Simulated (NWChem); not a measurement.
System: AlNH$_{6}$O$_{3}$; SMILES of its parts N.[OH][Al]([OH])[OH]

NWChem printed, in part:

```
             Northwest Computational Chemistry Package (NWChem) 7.3.0
             --------------------------------------------------------

                             Geometry "geometry" -> ""
                             -------------------------

 Output coordinates in angstroms (scale by  1.889725989 to convert to a.u.)

  No.       Tag          Charge          X              Y              Z
 ---- ---------------- ---------- -------------- -------------- --------------
    1 Al                  13.0000     0.00013600     0.01323600    -0.16994700
    2 O                    8.0000     1.69425800     0.32512700    -0.42198500
    3 H                    1.0000     1.91956800     1.09419000    -0.95936100
    4 O                    8.0000    -1.09550500     1.35314400    -0.35680400
    5 H                    1.0000    -1.82978100     1.23228000    -0.97096800
    6 O                    8.0000    -0.59272100    -1.56902700    -0.58892200
    7 H                    1.0000    -0.07365800    -2.07298100    -1.22733400
    8 N                    7.0000    -0.01126500    -0.14973000     1.85798600
    9 H                    1.0000    -0.39425400    -1.05415800     2.13265200
   10 H                    1.0000    -0.58400500     0.59046000     2.26320300
   11 H                    1.0000     0.93966500    -0.06858300     2.21754100

 Effective nuclear repulsion energy (a.u.)     249.2946972724

  xc_inp: hfexch multiplicative factor not found.

                                 NWChem DFT Module
                                 -----------------

 Summary of "ao basis" -> "ao basis" (spherical)
 ------------------------------------------------------------------------------
       Tag                 Description            Shells   Functions and Types
 ---------------- ------------------------------  ------  ---------------------
 Al                          6-31g*                  8       18   4s3p1d
 O                           6-31g*                  6       14   3s2p1d
 H                           6-31g*                  2        2   2s
 N                           6-31g*                  6       14   3s2p1d

            General Information
            -------------------
          SCF calculation type: DFT
          Wavefunction type:  closed shell.
          No. of atoms     :    11
          No. of electrons :    50
           Alpha electrons :    25
            Beta electrons :    25
          Charge           :     0
          Spin multiplicity:     1
          Use of symmetry is: off; symmetry adaption is: off
          Maximum number of iterations: 150
          AO basis - number of functions:    86
                     number of shells:    44
          Convergence on energy requested:  1.00D-06
          Convergence on density requested:  1.00D-05
          Convergence on gradient requested:  5.00D-04

              XC Information
              --------------
                     Hartree-Fock (Exact) Exchange  1.000

      Superposition of Atomic Density Guess
      -------------------------------------

 Sum of atomic energies:        -523.40484088

      Non-variational initial energy
      ------------------------------

 Total energy =    -524.822878
 1-e energy   =   -1217.738669
 2-e energy   =     443.621094
 HOMO         =      -0.449188
 LUMO         =      -0.011481

     ---------------------------------------------
      Total Density - Mulliken Population Analysis
     ---------------------------------------------

    Atom       Charge   Shell Charges
 -----------   ------   -------------------------------------------------------
    1 Al  13    11.54   2.00  2.00  5.97  0.51  0.61  0.05  0.14  0.26
    2 O    8     9.16   2.00  0.94  3.19  0.92  2.10  0.01
    3 H    1     0.44   0.35  0.09
    4 O    8     9.16   2.00  0.94  3.19  0.92  2.10  0.01
    5 H    1     0.44   0.35  0.09
    6 O    8     9.16   2.00  0.94  3.19  0.92  2.10  0.01
    7 H    1     0.44   0.35  0.09
    8 N    7     8.05   2.00  0.79  2.55  0.84  1.86  0.02
    9 H    1     0.54   0.40  0.14
   10 H    1     0.54   0.40  0.14
   11 H    1     0.54   0.40  0.14

   convergence    iter        energy       DeltaE   RMS-Dens  Diis-err
 ---------------- ----- ----------------- --------- --------- ---------
 d= 0,ls=0.0,diis     1   -524.4541492099 -7.74D+02  1.04D-02  1.54D+00
 d= 0,ls=0.0,diis     2   -524.5716503293 -1.18D-01  3.77D-03  5.29D-01
 d= 0,ls=0.0,diis     3   -524.6198391234 -4.82D-02  7.94D-04  5.43D-03
 d= 0,ls=0.0,diis     4   -524.6207883405 -9.49D-04  1.64D-04  1.71D-04
 d= 0,ls=0.0,diis     5   -524.6208277381 -3.94D-05  5.01D-05  1.64D-05
  Resetting Diis
 d= 0,ls=0.0,diis     6   -524.6208309784 -3.24D-06  1.64D-05  1.93D-06
 d= 0,ls=0.0,diis     7   -524.6208313797 -4.01D-07  2.94D-06  7.55D-08

         Total DFT energy =     -524.620831379677
      One electron energy =    -1224.786249746569
           Coulomb energy =      502.746597272181
    Exchange-Corr. energy =      -51.875876177695
 Nuclear repulsion energy =      249.294697272405

 Numeric. integr. density =        0.000000000000

                       DFT Final Molecular Orbital Analysis
                       ------------------------------------

 Vector   23  Occ=2.000000D+00  E=-4.456838D-01
              MO Center=  3.5D-01, -4.7D-01, -4.7D-01, r^2= 3.2D+00
   Bfn.  Coefficient  Atom+Function         Bfn.  Coefficient  Atom+Function
  ----- ------------  ---------------      ----- ------------  ---------------
    23      0.337433   2 O  pz               54      0.298060   6 O  py
    55     -0.299466   6 O  pz               27      0.283444   2 O  pz
    59     -0.254015   6 O  pz               58      0.234984   6 O  py
    22      0.212513   2 O  py               38      0.186320   4 O  py
    26      0.173634   2 O  py               42      0.136193   4 O  py

 Vector   24  Occ=2.000000D+00  E=-4.456642D-01
              MO Center= -3.5D-01,  5.4D-01, -3.9D-01, r^2= 3.2D+00
   Bfn.  Coefficient  Atom+Function         Bfn.  Coefficient  Atom+Function
  ----- ------------  ---------------      ----- ------------  ---------------
    39      0.370182   4 O  pz               43      0.311287   4 O  pz
    37     -0.281139   4 O  px               41     -0.229342   4 O  px
    21     -0.225652   2 O  px               23     -0.191851   2 O  pz
    53     -0.191676   6 O  px               55     -0.179473   6 O  pz
    25     -0.167288   2 O  px               27     -0.162522   2 O  pz

 Vector   25  Occ=2.000000D+00  E=-4.387869D-01
              MO Center=  3.1D-03,  2.9D-02, -3.7D-01, r^2= 3.7D+00
   Bfn.  Coefficient  Atom+Function         Bfn.  Coefficient  Atom+Function
  ----- ------------  ---------------      ----- ------------  ---------------
    53      0.269361   6 O  px               22      0.239310   2 O  py
    23      0.232183   2 O  pz               38     -0.227686   4 O  py
    57      0.223191   6 O  px               55      0.209617   6 O  pz
    26      0.198579   2 O  py               39      0.193793   4 O  pz
    27      0.189012   2 O  pz               42     -0.188374   4 O  py

 Vector   26  Occ=0.000000D+00  E= 1.449178D-01
              MO Center= -1.1D-03, -1.7D-03,  1.1D-02, r^2= 7.0D+00
   Bfn.  Coefficient  Atom+Function         Bfn.  Coefficient  Atom+Function
  ----- ------------  ---------------      ----- ------------  ---------------
    10      1.316050   1 Al s                72     -0.948947   8 N  s
    82      0.383077   9 H  s                84      0.383022  10 H  s
    86      0.382569  11 H  s                24     -0.361341   2 O  s
    40     -0.361360   4 O  s                56     -0.361548   6 O  s
     6     -0.357544   1 Al s                13     -0.204809   1 Al pz

 Vector   27  Occ=0.000000D+00  E= 1.672015D-01
              MO Center= -6.5D-04,  6.4D-03, -8.6D-02, r^2= 8.1D+00
   Bfn.  Coefficient  Atom+Function         Bfn.  Coefficient  Atom+Function
  ----- ------------  ---------------      ----- ------------  ---------------
    13      1.168969   1 Al pz               72     -0.939911   8 N  s
    82      0.250736   9 H  s                84      0.250445  10 H  s
    86      0.249432  11 H  s                27     -0.178534   2 O  pz
    43     -0.178627   4 O  pz               59     -0.172910   6 O  pz
    10     -0.124872   1 Al s                 9     -0.117270   1 Al pz

 Vector   28  Occ=0.000000D+00  E= 2.034521D-01
              MO Center= -1.5D-01, -4.6D-02, -1.9D-01, r^2= 8.1D+00
   Bfn.  Coefficient  Atom+Function         Bfn.  Coefficient  Atom+Function
  ----- ------------  ---------------      ----- ------------  ---------------
    11      1.357655   1 Al px               24     -0.511532   2 O  s
    40      0.378530   4 O  s                73     -0.193595   8 N  px
    57     -0.182304   6 O  px                7     -0.175161   1 Al px
    41     -0.163287   4 O  px               56      0.133055   6 O  s
    12     -0.131774   1 Al py               53     -0.111820   6 O  px

     ---------------------------------------------
      Total Density - Mulliken Population Analysis
     ---------------------------------------------

    Atom       Charge   Shell Charges
 -----------   ------   -------------------------------------------------------
    1 Al  13    11.62   2.00  2.00  5.98  0.39  0.74 -0.02  0.19  0.35
    2 O    8     8.98   2.00  0.87  2.89  1.00  2.20  0.02
    3 H    1     0.54   0.46  0.09
    4 O    8     8.98   2.00  0.87  2.89  1.00  2.20  0.02
    5 H    1     0.54   0.46  0.09
    6 O    8     8.98   2.00  0.87  2.89  1.00  2.20  0.02
    7 H    1     0.54   0.46  0.09
    8 N    7     8.10   2.00  0.76  2.50  0.95  1.86  0.03
    9 H    1     0.57   0.48  0.09
   10 H    1     0.57   0.48  0.09
   11 H    1     0.57   0.48  0.09

     -------------------------------------------
      Total Density - Lowdin Population Analysis
     -------------------------------------------

    Atom       Charge   Shell Charges
 -----------   ------   -------------------------------------------------------
    1 Al  13    12.50   2.00  1.96  5.90  0.37  0.99  0.16  0.41  0.71
    2 O    8     8.63   1.99  0.85  2.78  0.73  2.27  0.02
    3 H    1     0.66   0.44  0.23
    4 O    8     8.63   1.99  0.85  2.78  0.73  2.27  0.02
    5 H    1     0.66   0.44  0.23
    6 O    8     8.63   1.99  0.85  2.78  0.73  2.27  0.02
    7 H    1     0.66   0.44  0.23
    8 N    7     7.50   1.99  0.71  2.35  0.57  1.84  0.04
    9 H    1     0.71   0.46  0.25
   10 H    1     0.71   0.46  0.25
   11 H    1     0.71   0.46  0.25

     Multipole analysis of the density
     ---------------------------------

     L   x y z        total         alpha         beta         nuclear
     -   - - -        -----         -----         ----         -------
     0   0 0 0     -0.000000    -25.000000    -25.000000     50.000000

     1   1 0 0     -0.006735      0.045100      0.045100     -0.096935
     1   0 1 0     -0.093032      0.218879      0.218879     -0.530790
     1   0 0 1      1.156229     -2.549983     -2.549983      6.256195

     2   2 0 0    -28.559253    -92.475755    -92.475755    156.392257
     2   1 1 0      0.005787     -0.004547     -0.004547      0.014881
     2   1 0 1     -0.082822     -0.041184     -0.041184     -0.000455
     2   0 2 0    -28.476795    -92.489770    -92.489770    156.502745
     2   0 1 1     -1.091056      0.008490      0.008490     -1.108036
     2   0 0 2    -14.977103    -92.685589    -92.685589    170.394075

                     NWChem Electrostatic Potential Fit Module
                     -----------------------------------------

 Atom parameters

 Number of atoms is                                   11
 Number of basis functions is                         86

 Grid parameters

 Maximum number of grid points is                  44472
 Number of grid points is                          44471
 Grid range                                     0.300000 nm
 Grid spacing                                   0.020000 nm
 Probe radius                                   0.070000 nm
 Atom radius factor                             1.000000

 Atomic radii

    1    0.100000
    7    0.140000
    8    0.136000
   13    0.195000
 FASTESP  F
  using M.O. file = ./job.movecs

    Atom              Coordinates                           Charge

                                                  ESP

    1 Al    0.000014    0.001324   -0.016995    1.338302
    2 O     0.169426    0.032513   -0.042199   -0.974581
    3 H     0.191957    0.109419   -0.095936    0.423523
    4 O    -0.109551    0.135314   -0.035680   -0.972648
    5 H    -0.182978    0.123228   -0.097097    0.422993
    6 O    -0.059272   -0.156903   -0.058892   -0.974634
    7 H    -0.007366   -0.207298   -0.122733    0.424311
    8 N    -0.001127   -0.014973    0.185799   -0.465113
    9 H    -0.039425   -0.105416    0.213265    0.259347
   10 H    -0.058401    0.059046    0.226320    0.258812
   11 H     0.093967   -0.006858    0.221754    0.259688
                                            ------------
                                               -0.000000

 Dipole moment                                  1.170874

 Quadrupole moment Qxx                        -14.518288
                   Qyy                        -14.202381
                   Qzz                         28.720670

 RMS deviation kJ/mol                           0.042813

 RRMS %                                        12.068354
```

Level: Hartree-Fock/6-31G* (spherical d). Structure relaxed at the B3LYP/6-31G* (spherical d) level.

Question: Reconstruct the input file.

Answer: This is not unique; one that fits is the input that was run:
```
start job
memory heap 200 mb stack 900 mb global 1100 mb
geometry units angstroms noautosym nocenter noautoz
  Al     0.000136     0.013236    -0.169947
  O      1.694258     0.325127    -0.421985
  H      1.919568     1.094190    -0.959361
  O     -1.095505     1.353144    -0.356804
  H     -1.829781     1.232280    -0.970968
  O     -0.592721    -1.569027    -0.588922
  H     -0.073658    -2.072981    -1.227334
  N     -0.011265    -0.149730     1.857986
  H     -0.394254    -1.054158     2.132652
  H     -0.584005     0.590460     2.263203
  H      0.939665    -0.068583     2.217541
end
basis spherical
  * library 6-31g*
end
dft
  xc hfexch
  iterations 150
  mulliken
end
task dft energy
esp
  recalculate
  probe 0.07
  range 0.3
  factor 1.0
  spacing 0.02
end
task esp
```
